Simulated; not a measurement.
Results of a calculation; reference values are marked as such.
Species: Es. Configuration: [Rn] 5f11 7s2 (the NIST ground configuration). Code: a radial shooting solver on a logarithmic mesh with Libxc functionals. Model: Dirac Kohn-Sham, PBE, spin-unpolarised, spherical densities, finite nucleus; open shells are shared between the two j in proportion to 2j + 1; Fermi nuclear charge, rms radius 5.85 fm (estimated from 0.836 A^(1/3) + 0.57 fm).

Unscreened Slater integrals over Kohn-Sham orbitals (cm^-1). Large and small components are both included.

| integral | value |
|---|---|
| F0(5f7/2,5f7/2) | 170420 |
| F2(5f7/2,5f7/2) | 82567 |
| F4(5f7/2,5f7/2) | 53387 |
| F6(5f7/2,5f7/2) | 39032 |
| F0(5f7/2,7s1/2) | 65105 |
| G3(5f7/2,7s1/2) | 3483.7 |
| F0(5f7/2,5f5/2) | 173820 |
| F2(5f7/2,5f5/2) | 84447 |
| F4(5f7/2,5f5/2) | 54678 |
| G2(5f7/2,5f5/2) | 84306 |
| G4(5f7/2,5f5/2) | 54606 |
| G6(5f7/2,5f5/2) | 39954 |
| F0(5f7/2,6p3/2) | 131140 |
| F2(5f7/2,6p3/2) | 55512 |
| G2(5f7/2,6p3/2) | 35901 |
| G4(5f7/2,6p3/2) | 26236 |
| F0(7s1/2,7s1/2) | 50885 |
| F0(7s1/2,5f5/2) | 65317 |
| G3(7s1/2,5f5/2) | 3122.4 |
| F0(7s1/2,6p3/2) | 63210 |
| G1(7s1/2,6p3/2) | 7401.9 |
| F0(5f5/2,5f5/2) | 177380 |
| F2(5f5/2,5f5/2) | 86511 |
| F4(5f5/2,5f5/2) | 56113 |
| F0(5f5/2,6p3/2) | 132640 |
| F2(5f5/2,6p3/2) | 55078 |
| G2(5f5/2,6p3/2) | 34216 |
| G4(5f5/2,6p3/2) | 25232 |
| F0(6p3/2,6p3/2) | 115130 |
| F2(6p3/2,6p3/2) | 62428 |

Timing: the calculation behind this took 0.2 s of wall time on one thread (processor not recorded).
